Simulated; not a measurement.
The numbers below are computed, except where a source is named.
Species: Po64+. Configuration: [Ar] 3d2.

Level of theory: scalar-relativistic Kohn-Sham, exchange-only LDA, spin-polarised, spherical densities, point nucleus; open shells are filled with parallel spins first (spin-orbit coupling, left out, can overturn this in heavy ions) (a radial shooting solver on a logarithmic mesh with Libxc functionals).

Energy parts (hartree):
part                   energy
total             -17760.4611
kinetic            20758.2518
electron-nucleus  -40305.4101
Hartree             1993.9302
exchange            -207.2330

Orbitals (lengths in bohr, moments of r in powers of bohr):
orbital  occ.  eigenvalue (hartree)       <r^4>      <r>      <r^2>
1s up       1             -3606.356   3.132e-07  0.01553  0.0003354
1s down     1             -3606.340   3.132e-07  0.01553  0.0003354
2s up       1             -794.7702  0.00004327  0.06498   0.005005
2s down     1             -794.2791  0.00004321  0.06495   0.005001
2p up       3             -704.5993  0.00003609  0.05921   0.004281
2p down     3             -704.1881  0.00003601  0.05917   0.004276
3s up       1             -306.1709    0.001257   0.1600    0.02921
3s down     1             -305.5940    0.001261   0.1601    0.02925
3p up       3             -280.0492    0.001329   0.1598    0.02954
3p down     3             -279.4766    0.001334   0.1599    0.02959
3d up       2             -258.5794   0.0009058   0.1422    0.02335
3d down     0             -257.8673   0.0009109   0.1424    0.02341
4s up       0             -159.0280     0.01482   0.3036     0.1038
4s down     0             -158.8139     0.01488   0.3039     0.1040
4p up       0             -148.6241     0.01648   0.3096     0.1087
4p down     0             -148.4156     0.01656   0.3099     0.1090

The highest occupied level is 3d up at -7036.3 eV. Spin moment in Bohr magnetons: 2. For comparison, the ionisation energy in NIST's Atomic Spectra Database is 7191 eV (theoretical). In exact Kohn-Sham theory the highest level is minus the ionisation energy; the functional's error, spin-orbit coupling or QED terms that a run lacks, the filling of open shells and the uncertainty of a tabulated value can all part the two. The density falls to 0.001 e/bohr^3 at r = 0.52 bohr.

Timing: the calculation behind this took 0.15 s of wall time on one thread (processor not recorded).
